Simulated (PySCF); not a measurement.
The third ionisation energy along the 6p block

All values are computed (PySCF 2.14, energy differences of UHF-based or UKS calculations, no spin-orbit coupling). Values in eV. The last column holds reference values (NIST; (s) semi-empirical, (t) theoretical, else measured). Unmarked ones compare directly (S terms, centres of terms, or small fine structure); those marked * lie between the lowest fine-structure levels and include a spin-orbit shift.

```tsv
element	configurations	MP2 (valence and next inner shell)	LDA	PBE	PBE0	r2SCAN	MP2 (valence)	reference
Tl (aug-cc-pwCVDZ-PP with ECP60MDF, ECP)	[Xe] 4f14 5d10 6s1 → [Xe] 4f14 5d10	29.744	30.760	30.310	29.967	30.135	n/a	29.852
Pb (aug-cc-pwCVDZ-PP with ECP60MDF, ECP)	[Xe] 4f14 5d10 6s2 → [Xe] 4f14 5d10 6s1	31.783	32.600	32.099	31.753	31.848	30.303	31.937
Bi (aug-cc-pwCVDZ-PP with ECP60MDF, ECP)	[Xe] 4f14 5d10 6s2 6p1 → [Xe] 4f14 5d10 6s2	23.343	23.859	23.620	23.644	23.707	23.168	25.571 *
Po (aug-cc-pwCVDZ-PP with ECP60MDF, ECP)	[Xe] 4f14 5d10 6s2 6p2 → [Xe] 4f14 5d10 6s2 6p1	25.976	26.328	26.092	26.155	26.237	25.776	27.3 ± 0.7 (s) *
At (aug-cc-pwCVDZ-PP with ECP60MDF, ECP)	[Xe] 4f14 5d10 6s2 6p3 → [Xe] 4f14 5d10 6s2 6p2	28.679	28.814	28.594	28.707	28.837	28.464	26.58 ± 0.05 (s) *
Rn (aug-cc-pwCVDZ-PP with ECP60MDF, ECP)	[Xe] 4f14 5d10 6s2 6p4 → [Xe] 4f14 5d10 6s2 6p3	28.009	28.977	28.605	28.605	28.523	27.836	29.4 ± 1 (s) *
```

For Po, At, Rn a determinant mixes LS terms or the coupling is close to jj, so these rows are model values.

"Valence" correlates the outer s and p shells and, in groups 3 to 12 and the f block, the outer d or f shell, open or full, or the next shell where the ion has no valence electron left; the wider scheme adds the next inner shell.
